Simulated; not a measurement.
The numbers below are computed, except where a source is named.
Question: Species: neutral roentgenium. Configuration: [Rn] 5f14 6d10 7p1 (a chosen configuration; the ground configuration is not known). Code: a radial shooting solver on a logarithmic mesh with Libxc functionals. Model: Dirac Kohn-Sham, LDA (Slater exchange, Perdew-Wang correlation), spin-unpolarised, spherical densities, point nucleus; open shells are shared between the two j in proportion to 2j + 1.

Spin-orbit splittings of the eigenvalues, e(l+1/2) - e(l-1/2), with zeta = 2 splitting/(2l+1) and mean radii in bohr:

shell  occ.  splitting (eV)  zeta (eV)  <r> j=l-1/2  <r> j=l+1/2
2p        6           10340       6896      0.03182      0.04509
3p        6            2497       1665       0.1003       0.1239
3d       10           429.1      171.6       0.1056       0.1121
4p        6           708.7      472.4       0.2283       0.2718
4d       10           114.8      45.92       0.2632       0.2747
4f       14           33.64      9.611       0.2541       0.2595
5p        6           202.1      134.7       0.4691       0.5554
5d       10           28.53      11.41       0.5889       0.6150
5f       14               ?          ?       0.7238       0.7418
6p        6           40.45      26.97        1.021        1.265
6d       10           2.819      1.127        1.736        1.900
7p        1           2.305      1.537        3.297        4.788

Estimate the 5f splitting.

Answer: 5.830 eV (zeta = 1.666 eV).

Run time: the run behind this took 0.26 s (wall time) on one thread (processor not recorded).
